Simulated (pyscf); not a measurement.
Optimised with ωB97X-D3(BJ)/def2-SVP in PySCF. MP2 and CC: frozen core, UHF for open shells. ΔMP2 is the change of the MP2 total energy from the triple- to the quadruple-zeta basis.

Q: For `[GeH2]` [singlet] + `[F][GeH3]` → `[F][GeH2][GeH3]`, an insertion (singlet surface; Ge–H broken, Ge–Ge, Ge–H formed), PBE/def2-TZVP gives ΔE‡ = -10.1 kcal/mol and ΔE = -46.7 kcal/mol (zero: the separated reactants). In which direction and how far do r²SCAN/def2-TZVP, PBE0-D3(BJ)/def2-TZVP, CCSD(T)/def2-TZVPP + ΔMP2(QZVPP) move these?

A: r²SCAN: ΔE‡ = -10.9 kcal/mol, ΔE = -50.6 kcal/mol; PBE0-D3(BJ): ΔE‡ = -9.2 kcal/mol, ΔE = -49.9 kcal/mol; CCSD(T): ΔE‡ = -5.1 kcal/mol, ΔE = -47.5 kcal/mol. PBE's barrier lies among them. Its reaction energy lies over all of them, by 0.8 to 3.9 kcal/mol. On the reactant side the descent ends in an adduct with a Ge–Ge contact, 9.2 kcal/mol under the separated species and 1.7 kcal/mol under the saddle at ωB97X-D3(BJ)/def2-TZVP. At PBE, r²SCAN, PBE0-D3(BJ) and CCSD(T) the saddle geometry lies under the separated reactants, which points to a path from their complex (located at ωB97X-D3(BJ) alone). All four values are single points on the ωB97X-D3(BJ) saddle; these levels' own saddles were not sought and may lie elsewhere. What is counted as formed (Ge–Ge) is already present as a longer contact in the reactant adduct; forming that adduct is a step of its own. At ωB97X-D3(BJ) the barrier from the zero used here is -7.5 kcal/mol. One saddle was located; it need not be the lowest between these sides. The CCSD(T) − MP2 part came from the unnamed code, without density fitting, on the same reference. The frozen core leaves the outer d or s,p core shells of the metals and heavy elements correlated in the MP2 and CC values, and def2-TZVPP describes them poorly, which can shift differences by a few kcal/mol. Elements up to Kr have no core potential and no relativistic terms here.
